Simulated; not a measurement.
Reactions of CH7BGaN, SMILES `CB[NH][GaH2]`.

Program: an electronic-structure code. Geometries: PBE0-D4/def2-TZVP. ΔE: electronic, gas phase. CCSD(T)/CBS is the MP2 limit (def2-TZVPP, def2-QZVPP) plus CCSD(T) − MP2 in def2-TZVPP, frozen cores. This one scheme is used for every species, atoms too. For atomizations the MP2-based limit and the directly extrapolated one differ by several kJ/mol either way, and by 10 to 25 for some Ge, Se and Sn compounds, so smaller differences from it don't rank the levels. Functionals use def2-TZVPP. Open shells (•) are unrestricted, without spin–orbit coupling. Spin–orbit coupling would lower the free atoms: a little for B, C; clearly for Ga. Elements past krypton have def2 core potentials. Bonds to Cd, Ga, Sb are less sure, by a few kJ/mol each and by 10 to 20 or more in all where they break to atoms, as the def2 sets lack core-valence functions. Scalar relativity is left out up to krypton. One conformer a species, not always the lowest. Close contacts that the SMILES don't draw, and that count in the energies: Ga···O 2.21 Å in `OB[NH][GaH2]`.

| reaction | CCSD(T)/CBS(def2) (kJ/mol) |
| --- | --- |
| `CB[NH][GaH2]` + H–F → `CBF` + `[NH2][GaH2]` | -21 |
| `CB[NH][GaH2]` + H₂O → `CBO` + `[NH2][GaH2]` | ? |
| `CB[NH][GaH2]` → B• + C• + Ga• + 7 H• + N• | 3775 |
| `CB[NH][GaH2]` + `NBO` → `OB[NH][GaH2]` + `CBN` | ? |
| `CB[NH][GaH2]` + `[OH][SbH2]` → `[GaH2][O][SbH2]` + `CBN` | -37 |
| `CB[NH][GaH2]` → `[CH3][GaH][BH]N` | 74 |
| `CB[NH][GaH2]` + CH₃OH → `CBOC` + `[NH2][GaH2]` | -26 |
| `CB[NH][GaH2]` + `C=C=N` → `N=C=[CH][GaH2]` + `CBN` | 2 |
| `CB[NH][GaH2]` + PH₃ → `CBP` + `[NH2][GaH2]` | ? |
| `CB[NH][GaH2]` + `C[N](C)[Cd][SH]` → `C[S][Cd][N](C)C` + `B[NH][GaH2]` | 70 |

Problem. Fill in the missing values. (Best estimate.)

Solution. The program gave: `CB[NH][GaH2]` + H₂O → `CBO` + `[NH2][GaH2]`: -16.6 kJ/mol; `CB[NH][GaH2]` + `NBO` → `OB[NH][GaH2]` + `CBN`: +2.0 kJ/mol; `CB[NH][GaH2]` + PH₃ → `CBP` + `[NH2][GaH2]`: +98.0 kJ/mol.

Largest T1 diagnostic: 0.016, for `[GaH2][O][SbH2]`.

Wall times of runs on species here (2 to 15 atoms): PBE0-D4/def2-TZVPP single point (21 runs), 0.15 to 4 s each on 2 to 4 threads, plus one NVIDIA H100 GPU for 2 of the runs; PBE0-D4/def2-TZVP vibrational analysis (20 runs), 0.8 s to 2.5 min each on 2 to 4 threads, plus one NVIDIA H100 GPU for one of the runs. They ran on various AMD EPYC, Arm Neoverse and Intel Xeon processors (where recorded). Some hosts and some GPUs were shared, and the program was a development build.
